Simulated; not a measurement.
Results of a calculation; reference values are marked as such.
Mn III, 23 electrons, occupied as [Ar] 3d5.

Level of theory: non-relativistic Kohn-Sham, LDA (Slater exchange, Perdew-Wang correlation), spin-unpolarised, spherical densities, point nucleus (a radial shooting solver on a logarithmic mesh with Libxc functionals).

Energy parts (hartree):
| part | energy |
|---|---|
| total | -1147.54984 |
| kinetic | 1146.13558 |
| electron-nucleus | -2714.18043 |
| Hartree | 469.48979 |
| exchange-correlation | -48.99478 |

Orbitals (lengths in bohr, moments of r in powers of bohr; <r^-3> diverges for s and p1/2; r(90%) holds 90 % of the orbital's charge):
| orbital | occ. | eigenvalue (hartree) | r(90%) | <r> | <r^4> | <r^-3> |
|---|---|---|---|---|---|---|
| 1s | 2 | -234.3595 | 0.110 | 0.06167 | 0.00006639 | - |
| 2s | 2 | -27.51282 | 0.439 | 0.2831 | 0.01561 | - |
| 2p | 6 | -23.71394 | 0.407 | 0.2486 | 0.01173 | 403.9 |
| 3s | 2 | -3.73121 | 1.29 | 0.8623 | 1.199 | - |
| 3p | 6 | -2.64618 | 1.40 | 0.9084 | 1.664 | 49.70 |
| 3d | 5 | -0.91050 | 1.97 | 1.141 | 6.897 | 4.273 |

The highest occupied level is 3d at -24.776 eV. For comparison, the ionisation energy in NIST's Atomic Spectra Database is 33.67 eV (measured). In exact Kohn-Sham theory the highest level is minus the ionisation energy, but local and semilocal functionals leave it too shallow, through self-interaction and a potential that decays too fast; potentials with the right tail come closer. Summed over all electrons, <r^2> = 16.62 bohr^2, which gives a Langevin (diamagnetic) susceptibility term of -13.2 x 10^-6 cm^3/mol. The density falls to 0.001 e/bohr^3 at r = 3.08 bohr.

Beside tabulated values, note that spin-unpolarised runs miss the spin-polarisation part of the exchange energy of open shells.

Timing: the calculation behind this took 0.06 s on one thread (processor not recorded).
